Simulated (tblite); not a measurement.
Method: GFN2-xTB as coded in tblite; computed harmonic values from a numerical Hessian at the method's own geometry, unscaled. This tight-binding method is rough: wavenumbers can miss measured ones by several per cent, in bad cases by 10 to 20. Modes of hydrogen on selenium and silicon can be 10 to 20 % off. One conformer each. Open shells enter through the occupations alone, without spin polarisation, and single modes of such species can be off by tens of per cent. Thermal functions are those of the rigid rotor and harmonic oscillator, without mixing of conformers.

**Question.** Order these by their ideal-gas entropy at 298.15 K and 1 bar, highest first (J/(mol K)).
A. `CNP1CCC(=O)CC1`
B. `OCC1=NC=N[CH][CH-]1` [radical]
C. `C[Si@@H]([SeH])[C@@H]1CC[C@@H]1C(F)(F)F`
D. `C(=C/[O-])/C=C(/C#N)C=O`
E. `FC([C](SC)C)(F)F` [radical]

**Answer.** C (498.3), E (418.9), A (410.0), D (392.1), B (359.4).

```
                                 SMILES  atoms  mass (u)  symmetry number  modes under 300 cm⁻¹  ZPE (kJ/mol)  S translation (J/(mol K))  S rotation  S vibration  S spin      S     Cp
C[Si@@H]([SeH])[C@@H]1CC[C@@H]1C(F)(F)F     22    247.97                1                    11         411.1                      177.6       132.4        188.3     0.0  498.3  214.4
                       CS[C](C)C(F)(F)F     14    143.01                1                     8         243.9                      170.8       120.6        121.8     5.8  418.9  147.8
                         CNP1CCC(=O)CC1     21    145.07                1                     7         456.7                      170.9       122.9        116.2     0.0  410.0  165.8
                  N#C/C(C=O)=C/C=C\[O-]     13    122.02                1                     7         218.0                      168.8       123.8         99.5     0.0  392.1  134.7
                    OCC1=NC=N[CH][CH-]1     14    110.05                1                     3         264.1                      167.5       116.5         69.7     5.8  359.4  119.5
```

Entropies and Cp are for 298.15 K and 1 bar.

Run times: 5 timed runs behind this (GFN2-xTB harmonic vibrations; inputs of 13 to 22 atoms) needed 0.28 to 1.6 s of wall time each (median 0.37 s), on 1 to 2 threads of various AMD EPYC and Arm Neoverse processors. The hosts were shared with other jobs.
